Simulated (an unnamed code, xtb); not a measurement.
One start relaxed at several levels (xtb for GFN2-xTB, else the unnamed code in def2-TZVP with def2 ECPs; the unnamed code runs restricted): HfCl3(OH), start shape: square pyramidal with the centre at the apex.

```xyz
6

Hf    -0.1577     0.5936     0.6590
Cl    -0.6378     1.6428    -1.7719
Cl    -2.8249     0.2688     0.5136
Cl    -0.3804    -1.9454     1.5217
O      1.5513    -0.4201    -0.5789
H      2.4495    -0.1396    -0.3436
```
Charge 0, spin multiplicity 1.

Bonds are judged by distance (1.2 times the sum of covalent radii, 1.32 for bridging hydrogen, 1.5 where pieces are held stiffly; atoms across a flat four-ring of two O, N, S or halogen bridges, and doubly bridged s-block atoms, are not joined).

```csv
level,first stationary point,lowering from it (kcal/mol),final structure,point group,Cl–Hf bonds (Å),Hf–O bonds (Å),O–H bonds (Å),lowest mode (cm⁻¹),"rough cost (core-s, shared machine)"
GFN2-xTB,minimum,0.0,"same bonds, four-coordinate with largest angles of 118° and 118°",Cs,2.243 to 2.250,1.834,0.962,34,-
PBE,minimum,0.0,"same bonds, tetrahedral",C3v,2.349,1.896,0.963,94,300
PBE0,minimum,0.0,"same bonds, tetrahedral",C3v,___,___,___,97,400
```

Question: Estimate the withheld PBE0 entries.

Answer: 
- PBE0, Cl–Hf bonds (Å): 2.338
- PBE0, Hf–O bonds (Å): 1.882
- PBE0, O–H bonds (Å): 0.953

Spin–orbit coupling is left out, which matters for heavy atoms.
